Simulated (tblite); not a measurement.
Compound: C5H7BrF2Ge.
Bonds: F1–C2, C2–F3, C2–C4, C4–C5, C5–C6 (triple), C6–Ge7, Ge7–C8, C8–Br9. Hydrogens: H10 on C2; H11, H12 on C4; H13, H14 on Ge7; H15, H16 on C8.

Computed with GFN2-xTB (tblite), gas phase: L-BFGS steps from a force-field or distance-geometry start until the largest atomic force falls under 0.01 eV/Å.

Step 95: E = -807.4371 eV
```
atom  x, y, z in Å  |  force x, y, z in eV/Å
F1     -2.5797    0.5515    1.6756   -0.004   0.011  -0.100
C2     -2.6130    0.7302    0.3341    0.006  -0.039   0.018
F3     -3.8903    1.0831    0.0319    0.082  -0.063   0.007
C4     -2.2368   -0.5652   -0.3959   -0.042  -0.012   0.022
C5     -0.8056   -0.7972   -0.3352   -0.052   0.003  -0.009
C6      0.3790   -1.0127   -0.2610   -0.044   0.064   0.001
Ge7     2.2693   -1.0676   -0.1484    0.015   0.033   0.019
C8      2.8518    0.8233   -0.2955   -0.030   0.021  -0.015
Br9     1.9324    1.8073    1.1193    0.049  -0.025  -0.036
H10    -1.9627    1.5874    0.0891   -0.016  -0.100   0.015
H11    -2.5741   -0.4853   -1.4367    0.089   0.019   0.114
H12    -2.7644   -1.4025    0.0789    0.031   0.113  -0.036
H13     2.7039   -1.6143    1.1777   -0.059  -0.004  -0.036
H14     2.8142   -1.8915   -1.2816    0.006   0.008   0.019
H15     3.9198    0.9788   -0.1529   -0.054  -0.020   0.020
H16     2.5486    1.2837   -1.2343    0.023  -0.008   0.000
```

Step 96: E = -807.4381 eV
```
atom  x, y, z in Å  |  force x, y, z in eV/Å
F1     -2.5939    0.6054    1.6509    0.013  -0.003   0.096
C2     -2.6248    0.7334    0.3086    0.009   0.066  -0.017
F3     -3.9032    1.0686   -0.0058    0.041  -0.026  -0.027
C4     -2.2436   -0.5798   -0.3707    0.067  -0.052   0.008
C5     -0.8107   -0.8012   -0.3162   -0.105   0.039  -0.032
C6      0.3779   -0.9927   -0.2573    0.030   0.031  -0.001
Ge7     2.2690   -1.0574   -0.1682   -0.034   0.013  -0.002
C8      2.8657    0.8277   -0.2800    0.012  -0.010   0.016
Br9     1.9875    1.7817    1.1731   -0.010   0.024   0.023
H10    -1.9745    1.5800    0.0327   -0.023  -0.040   0.003
H11    -2.5911   -0.5429   -1.4049    0.055   0.026  -0.069
H12    -2.7596   -1.3976    0.1361   -0.047  -0.043   0.057
H13     2.7028   -1.6400    1.1393   -0.028  -0.011   0.000
H14     2.7939   -1.8579   -1.3249    0.015  -0.011   0.001
H15     3.9353    0.9656   -0.1469    0.029  -0.023   0.016
H16     2.5615    1.3162   -1.2010   -0.024   0.021  -0.069
```

Step 97: E = -807.4394 eV
```
atom  x, y, z in Å  |  force x, y, z in eV/Å
F1     -2.5782    0.5985    1.6553   -0.005   0.003   0.046
C2     -2.6242    0.7324    0.3129   -0.010  -0.020  -0.008
F3     -3.9058    1.0651    0.0102    0.038  -0.036  -0.008
C4     -2.2440   -0.5788   -0.3756   -0.006  -0.007  -0.021
C5     -0.8127   -0.7978   -0.3217   -0.035   0.000   0.007
C6      0.3751   -0.9936   -0.2580    0.022   0.036  -0.003
Ge7     2.2654   -1.0583   -0.1637    0.006   0.025   0.000
C8      2.8657    0.8270   -0.2804   -0.015  -0.005  -0.018
Br9     1.9827    1.7903    1.1650    0.006   0.012   0.011
H10    -1.9812    1.5805    0.0335    0.021   0.002  -0.006
H11    -2.5820   -0.5309   -1.4145    0.026   0.014   0.001
H12    -2.7637   -1.4005    0.1251   -0.016   0.004   0.011
H13     2.7016   -1.6368    1.1456   -0.041  -0.009  -0.003
H14     2.7970   -1.8628   -1.3154    0.006  -0.005   0.004
H15     3.9359    0.9647   -0.1479    0.005  -0.021   0.020
H16     2.5607    1.3100   -1.2056   -0.003   0.008  -0.035
```

**Question.** Estimate the geometry and energy of step 98. (The exact step hangs on the optimiser's Hessian estimate; all steps are aligned on step 97, rigid shifts and turns removed.)

**Answer.** E = -807.4402 eV, largest force 0.074 eV/Å
```
atom  x, y, z in Å  |  force x, y, z in eV/Å
F1     -2.5615    0.5685    1.6672   -0.015   0.012  -0.026
C2     -2.6183    0.7285    0.3260    0.003  -0.030   0.016
F3     -3.9023    1.0660    0.0384    0.059  -0.045   0.002
C4     -2.2411   -0.5705   -0.3898   -0.022   0.008  -0.007
C5     -0.8114   -0.7974   -0.3293   -0.019   0.001   0.010
C6      0.3753   -0.9979   -0.2599    0.024   0.032   0.001
Ge7     2.2655   -1.0627   -0.1517    0.006   0.029  -0.002
C8      2.8587    0.8247   -0.2900   -0.007   0.010  -0.020
Br9     1.9586    1.8050    1.1352    0.009   0.001  -0.007
H10    -1.9774    1.5835    0.0583    0.004  -0.030   0.006
H11    -2.5689   -0.4979   -1.4310    0.018   0.015   0.024
H12    -2.7689   -1.4009    0.0895   -0.007   0.028  -0.003
H13     2.6928   -1.6248    1.1686   -0.044  -0.002  -0.018
H14     2.8065   -1.8803   -1.2914    0.000   0.005   0.019
H15     3.9271    0.9734   -0.1496   -0.017  -0.033   0.010
H16     2.5577    1.2917   -1.2258    0.006  -0.001  -0.004
```

The energy changes by -0.0008 eV. The first-order estimate −F·Δx gives -0.0012 eV and the mean of the old and new forces, exact on a quadratic surface, -0.0008 eV. The step makes an angle of 85° with the force vector and moves no atom by more than 0.041 Å.

The cost below is that of the whole relaxation. Hardware: Arm Neoverse V2, one thread, shared host with 32 logical CPUs at a one-minute load of 29. Cost: 1.6 s wall.
